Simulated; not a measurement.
Computed with an electronic-structure code on PBE0-D4/def2-TZVP structures; ΔE is electronic, products minus reactants. CBS: MP2 limit from def2 TZ/QZ plus the TZ coupled-cluster correction, frozen cores. This one scheme is used for every species. Functionals use def2-TZVPP. Each species was taken in one conformer, which may not be the lowest.

Consider the ligand exchange at the Si–C bond: `C=C([SiH3])S` + `O[Si]1(O)CO1` → `O[Si]1(O[SiH3])CO1` + `C=CS`.

`C=C([SiH3])S`:

```xyz
10

C    -0.452    0.498   -1.261
C    -0.329   -0.193   -0.126
Si    1.078    0.179    1.056
S    -1.408   -1.473    0.389
H     0.257    1.279   -1.512
H    -1.252    0.316   -1.974
H     1.920   -1.029    1.252
H     0.544    0.596    2.378
H     1.886    1.274    0.464
H    -2.244   -1.447   -0.665
```

`O[Si]1(O)CO1`:

Cartesian coordinates in Å:
```
O -1.684 0.596 0.803
Si -0.226 0.429 0.119
O 0.079 1.889 -0.509
C 0.517 -1.116 -0.406
O 0.952 -0.416 0.874
H -2.002 -0.140 1.328
H 0.951 2.025 -0.883
H 1.331 -1.176 -1.126
H 0.082 -2.092 -0.200
```

`O[Si]1(O[SiH3])CO1`:

Cartesian coordinates in Å:
```
O -0.789 -1.378 1.874
Si -0.246 -0.756 0.480
O -0.252 0.836 0.688
Si -0.068 2.268 -0.099
C 0.755 -1.602 -0.738
O -0.740 -1.397 -0.938
H -0.972 -2.319 1.880
H -1.376 2.710 -0.638
H 0.905 2.116 -1.211
H 0.439 3.258 0.880
H 1.010 -2.659 -0.682
H 1.335 -1.077 -1.495
```

`C=CS`:

Cartesian coordinates in Å:
```
C 1.125 0.074 -0.175
C -0.194 0.185 -0.084
S -1.214 -1.002 0.700
H 1.666 -0.770 0.239
H 1.703 0.840 -0.675
H -0.711 1.039 -0.506
H -2.376 -0.366 0.501
```

CCSD(T)/CBS gives -100.0 kJ/mol.

(1) Another level gave -101.1 kJ/mol. Which?
A. PBE0/def2-TZVPP
B. HF/def2-TZVPP
C. PBE/def2-TZVPP
D. ωB97X-V/def2-TZVPP

Largest T1 diagnostic among the species: 0.012.

## Answers

(1) D. ωB97X-V -101.1, PBE0 -93.4, HF/def2-TZVPP -126.5, PBE -87.1 kJ/mol.

In def2-TZVPP, CCSD(T) changes the Hartree–Fock value by +26.6 kJ/mol (the triples alone add +4.7 kJ/mol) and MP2 changes it by +28.6 kJ/mol. From PBE to PBE0 (25 % exact exchange), in def2-TZVPP and without D4, ΔE moves by −6.3 kJ/mol.

CCSD(T)/CBS has its own doubt, a few kJ/mol and more with outer-core shells, so smaller differences from it don't rank the levels.

Wall times of runs on species here (7 to 12 atoms): PBE0-D4/def2-TZVPP single point (4 runs), 0.75 to 4.2 s each on 2 to 4 threads, plus one NVIDIA H100 GPU for one of the runs; wB97X-V/def2-TZVPP single point (4 runs), 1.9 to 12 s each on 2 to 4 threads, plus one NVIDIA H100 GPU for one of the runs; CCSD(T)/def2-TZVPP single point (4 runs), 4.8 s to 3.1 min each on 2 to 4 threads, plus one NVIDIA H100 GPU for one of the runs; PBE0-D4/def2-TZVP vibrational analysis (3 runs), 20 s to 3 min each on 2 to 4 threads. They ran on various AMD EPYC, Arm Neoverse and Intel Xeon processors. The hosts and some GPUs were shared, so the times are rough. The program was a development build.
